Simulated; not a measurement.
Question: Charge is removed step by step from the 2s level of Kr, starting from [Kr]. All-electron calculation, scalar-relativistic Kohn-Sham, r2SCAN, spin-unpolarised, spherical densities, finite nucleus; meta-GGA in the generalised Kohn-Sham scheme; Fermi nuclear charge, rms radius 4.1884 fm. Program: a radial shooting solver on a logarithmic mesh with Libxc functionals. At the starting occupation the eigenvalue is -1879.0 eV. Estimate the energy to remove one whole electron from this level, the eigenvalue at the end, and how far E(n) bends from a straight line.

Answer: Delta-SCF 1913.3 eV; final eigenvalue -1949.8 eV; the deviation from the straight line is -8.859 eV at 0.5 electron removed, the largest on the grid computed. Slater's transition state (half an electron removed) gives 1914.0 eV. Integrating minus the eigenvalue over the occupation (Janak's theorem) gives 1914.1 eV. In this scalar-relativistic scheme the density is built from large components alone, so the theorem holds only approximately. The mean slope of the eigenvalue, de/dn, is 70.8 eV per electron.

Timing: 9 timed runs behind this took 0.11 to 0.12 s of wall time each (median 0.12 s), on one thread of Arm Neoverse N1. The hosts were shared with other jobs.
